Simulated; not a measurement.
Gas-phase electronic energies from the program, PBE0-D4/def2-TZVP geometries. CBS: MP2 limit from def2 TZ/QZ plus the TZ coupled-cluster correction, frozen cores. Functionals use def2-TZVPP. Elements past krypton have def2 core potentials. For Te outer-core shells are correlated without core-valence functions, which leaves a few kJ/mol of doubt a bond. One conformer a species, not always the lowest.

Reaction (formal exchange of groups at a Te–C bond): `CC(=O)[Te][SiH3]` + `[CH3][AlH][CH]=O` → `[CH3][AlH][Te][SiH3]` + `CC(=O)C=O`

```json
{"level": "PBE0-D4", "ΔE (kcal/mol)": "-37.7"}
{"level": "ωB97M-V", "ΔE (kcal/mol)": "-37.6"}
{"level": "B2PLYP", "ΔE (kcal/mol)": "-35.9"}
{"level": "r2SCAN", "ΔE (kcal/mol)": "-35.6"}
{"level": "MP2/def2-TZVPP", "ΔE (kcal/mol)": "-38.8"}
{"level": "CCSD(T)/def2-TZVPP", "ΔE (kcal/mol)": "-37.8"}
{"level": "HF/CBS(def2)", "ΔE (kcal/mol)": "-43.4"}
{"level": "MP2/CBS(def2)", "ΔE (kcal/mol)": "-38.1"}
```

(1) What does CCSD(T)/CBS give? (Estimate.)

Largest T1 diagnostic among the species: 0.015.

## Answers

(1) The program gave: -37.2 kcal/mol. The listed levels differ from it by -0.5, -0.4, 1.3, 1.6, -1.6, -0.6, -6.2, -0.9 kcal/mol.

From PBE to PBE0 (25 % exact exchange), in def2-TZVPP and without D4, ΔE moves by −4.7 kcal/mol. In def2-TZVPP, CCSD(T) changes the Hartree–Fock value by +6.1 kcal/mol (the triples alone add +1.3 kcal/mol) and MP2 changes it by +5.2 kcal/mol.

CCSD(T)/CBS has its own doubt, a few kJ/mol and more with outer-core shells, so smaller differences from it don't rank the levels.

Wall-clock times of runs on species here (9 to 11 atoms): PBE0-D4/def2-TZVPP single point (4 runs), 2.4 to 5.5 s each; wB97M-V/def2-TZVPP single point (4 runs), 10 to 18 s each; PBE0-D4/def2-TZVP relaxation (4 runs), 30 to 54 s each; CCSD(T)/def2-TZVPP single point (4 runs), 69 s to 5.8 min each. They ran on 2 to 4 threads of Arm Neoverse V1 or Arm Neoverse V2. The hosts were shared, so the times are rough. The program was a development build.
